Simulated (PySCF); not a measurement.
Geometry:
| atom | x (Å) | y (Å) | z (Å) |
| --- | --- | --- | --- |
| C1 | -0.002 | -0.003 | 0.002 |
| Si2 | 0.347 | 1.175 | 1.440 |
| Si3 | 1.589 | -0.912 | -0.466 |
| Si4 | -1.321 | -1.255 | 0.523 |
| Si5 | -0.622 | 0.989 | -1.484 |
| H6 | 0.813 | 0.407 | 2.636 |
| H7 | 1.406 | 2.159 | 1.057 |
| H8 | -0.895 | 1.924 | 1.807 |
| H9 | 1.338 | -1.841 | -1.610 |
| H10 | 2.642 | 0.071 | -0.869 |
| H11 | 2.090 | -1.707 | 0.698 |
| H12 | -0.847 | -2.044 | 1.701 |
| H13 | -2.584 | -0.545 | 0.896 |
| H14 | -1.611 | -2.198 | -0.601 |
| H15 | -1.891 | 1.700 | -1.137 |
| H16 | -0.882 | 0.078 | -2.641 |
| H17 | 0.401 | 2.001 | -1.892 |

Geometry: PBE0-D3(BJ)/def2-SVP; GIAO shifts from PySCF 2.14, gas phase, non-relativistic, averaged over equivalent atoms.

At KT2/pcSseg-1 (173 basis functions, 69 s wall time on 1 thread of an AMD EPYC, shared host):
```tsv
atoms	δ (ppm)
C1	-26.4
Si2/Si3/Si4/Si5	-60.0
H6/H7/H8/H9/H10/H11/H12/H13/H14/H15/H16/H17	4.13
```

Scale: $^{13}$C (σ = 183.22 ppm), $^{29}$Si (σ = 361.05 ppm), $^{1}$H (σ = 31.18 ppm) against TMS (reference shieldings calculated alike).

**Question.** What do these become at PBE0/pcSseg-1?

**Answer.** 
```json
{"atoms": "C1", "δ at PBE0/pcSseg-1": "-30.8", "change": "-4.4"}
{"atoms": "Si2/Si3/Si4/Si5", "δ at PBE0/pcSseg-1": "-58.1", "change": "+1.9"}
{"atoms": "H6/H7/H8/H9/H10/H11/H12/H13/H14/H15/H16/H17", "δ at PBE0/pcSseg-1": "4.06", "change": "-0.07"}
```

References, each an isolated molecule treated in the same way: TMS for $^{13}$C (σ = 184.41 ppm), $^{29}$Si (σ = 351.99 ppm), $^{1}$H (σ = 31.27 ppm).

The largest change is at C1 (carbon bonded to 4 Si). Cost: 173 basis functions, 69 s wall time on 1 thread of an AMD EPYC, shared host.
